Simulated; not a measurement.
Program: an electronic-structure code.

The input (input.yaml):

```yaml
crystal:
  periodic: [false, false, false]
  atoms:
    - { symbol: B, position_ang: [0.28313, -0.200614, 0.046998] }
    - { symbol: F, position_ang: [0.153725, 0.170538, 1.281195] }
    - { symbol: O, position_ang: [1.609141, -0.582051, -0.309955] }
    - { symbol: H, position_ang: [1.774994, -0.574443, -1.219313] }
    - { symbol: Cl, position_ang: [-1.131759, 0.01818, -1.042453] }
basis:
  gaussian: { orbitals: def2-SVP }
hamiltonian:
  xc: pbe0
  dispersion: d4
md:
  timestep: 1.0
  n_steps: 25
  ensemble: nvt_nose_hoover
  temperature: 400.0
  initial_velocities: maxwell_boltzmann
  seed: 671854
  nose_hoover: { tau: 300.0, chain_length: 3 }
  masses: [{ species: B, mass: 0.0 }]
```

Run as:

```bash
$ dft run input.yaml --threads 1 --pin off --max-ram 2048MiB --backend cpu --events-out ev --progress --plain --runs-dir out
```

Task: What does the program answer?

Result: The input was rejected before any iteration.

```
Error: invalid value for `md.masses[].mass`: must be finite and > 0; got 0 u
```

Timing: the PBE0-D4/def2-SVP dynamics run behind this (5 atoms in its input) lasted 0.05 s of wall time on one thread of AMD EPYC 7R43 (Zen 3). The host was shared with other jobs. The program was a development build.
